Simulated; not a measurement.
Members of the series N+XY, Y = methyl; each row names its spin state. Isolated molecules, 0 K electronic values unless said otherwise. One relaxed conformer stands for each flexible species; it need not be the lowest. Strings in code marks are SMILES.

Quantity: adiabatic spin-state energy, in kcal/mol. The DFT solution of `C#C[N+]C` and `C[N+]C#N` is unstable or spin-contaminated; the geometry comes from it.

Level 1: B3LYP/cc-pVTZ // B3LYP-D3(BJ)/def2-TZVP
Level 2: LDA/cc-pVTZ // B3LYP-D3(BJ)/def2-TZVP
Level 3: PBE/cc-pVTZ // B3LYP-D3(BJ)/def2-TZVP
Level 4: r2SCAN/cc-pVTZ // B3LYP-D3(BJ)/def2-TZVP

```json
[
 {"species": "`C=C[N+]C`: multiplicity 3 minus multiplicity 1", "level 1": "5.73", "level 2": "8.90", "level 3": "6.11", "level 4": "-0.09"},
 {"species": "`C[N+]C=O`: multiplicity 3 minus multiplicity 1", "level 1": "-5.47", "level 2": "3.39", "level 3": "-0.44", "level 4": "-6.61"},
 {"species": "`C#C[N+]C`: multiplicity 3 minus multiplicity 1", "level 1": "-18.0", "level 2": "-13.7", "level 3": "-16.2", "level 4": "-22.7"},
 {"species": "`C[N+]C`: multiplicity 3 minus multiplicity 1", "level 1": "-2.90", "level 2": "5.34", "level 3": "0.55", "level 4": "-6.29"},
 {"species": "`C[N+]C#N`: multiplicity 3 minus multiplicity 1", "level 1": "-20.0", "level 2": "-12.1", "level 3": "-15.4", "level 4": "-22.5"}
]
```
